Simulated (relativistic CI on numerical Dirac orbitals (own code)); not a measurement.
## Inner-shell lines of Th66+

Calculated at this level of theory: Dirac-Coulomb-Breit CI, separate exchange-only KLI orbitals for each configuration, model QED (radiative potential, 1s self-energy scaled to tabulated hydrogen-like ionisation energies), unscaled Slater integrals (own radial code, finite nucleus).

CI space (outside the closed core 1s2 2p6 3s2 3p6): 2s2 3d6, 2s 3d6 4p. Levels of other configurations are missing.

The table holds the strongest lines. The upper levels have an inner-shell vacancy. Auger decay, open to those above the ionisation limit, is not computed, and radiative decays to configurations outside the model are missing too. Absolute energies can be off by a few tenths of a per cent, so close lines can change order. LS names give the leading component, which can be well under half, for lower levels too. Brackets number the levels in order of energy.

| E (eV) | Upper | Lower | A (s⁻¹) | gA (s⁻¹) |
| --- | --- | --- | --- | --- |
| 20438.2 | 2s 3d6 4p 3G°_5 [36] | 2s2 3d6 3F_4 [1] | 3.11e+14 | 3.42e+15 |
| 20444.0 | 2s 3d6 4p 3H°_6 [49] | 2s2 3d6 3G_5 [8] | 2.19e+14 | 2.85e+15 |
| 20445.1 | 2s 3d6 4p 5F°_5 [47] | 2s2 3d6 5D_4 [4] | 2.78e+14 | 3.05e+15 |
| 20445.9 | 2s 3d6 4p 3I°_7 [50] | 2s2 3d6 3H_6 [7] | 3.16e+14 | 4.74e+15 |
| 20451.3 | 2s 3d6 4p 3G°_5 [75] | 2s2 3d6 1G_4 [12] | 3.07e+14 | 3.38e+15 |
| 20454.1 | 2s 3d6 4p 3H°_6 [114] | 2s2 3d6 3H_5 [20] | 2.70e+14 | 3.51e+15 |
| 20454.7 | 2s 3d6 4p 5I°_5 [110] | 2s2 3d6 3H_4 [18] | 2.44e+14 | 2.68e+15 |
| 20455.9 | 2s 3d6 4p 3I°_7 [119] | 2s2 3d6 1I_6 [21] | 3.18e+14 | 4.76e+15 |
| 20457.2 | 2s 3d6 4p 3G°_5 [147] | 2s2 3d6 3F_4 [27] | 3.12e+14 | 3.43e+15 |
| 20468.1 | 2s 3d6 4p 3G°_5 [250] | 2s2 3d6 1G_4 [31] | 3.16e+14 | 3.47e+15 |
| 20479.6 | 2s 3d6 4p 1H°_5 [139] | 2s2 3d6 1I_6 [21] | 2.38e+14 | 2.62e+15 |
| 20771.8 | 2s 3d6 4p 3H°_6 [179] | 2s2 3d6 3H_6 [7] | 2.30e+14 | 2.98e+15 |
| 20778.2 | 2s 3d6 4p 3H°_6 [283] | 2s2 3d6 1I_6 [21] | 2.06e+14 | 2.67e+15 |
| 20778.4 | 2s 3d6 4p 1H°_5 [284] | 2s2 3d6 1I_6 [21] | 2.76e+14 | 3.03e+15 |
| 20781.0 | 2s 3d6 4p 3G°_5 [100] | 2s2 3d6 3F_4 [1] | 2.67e+14 | 2.93e+15 |
| 20783.4 | 2s 3d6 4p 3H°_5 [234] | 2s2 3d6 1G_4 [12] | 2.42e+14 | 2.67e+15 |
| 20785.9 | 2s 3d6 4p 3I°_7 [195] | 2s2 3d6 3H_6 [7] | 2.61e+14 | 3.92e+15 |
| 20791.4 | 2s 3d6 4p 3I°_7 [306] | 2s2 3d6 1I_6 [21] | 2.45e+14 | 3.68e+15 |
| 20791.6 | 2s 3d6 4p 3G°_5 [375] | 2s2 3d6 1G_4 [31] | 3.05e+14 | 3.36e+15 |
| 20793.1 | 2s 3d6 4p 3G°_5 [347] | 2s2 3d6 3F_4 [27] | 2.48e+14 | 2.73e+15 |

The run behind this needed 0.41 s of wall time on one thread (processor not recorded).
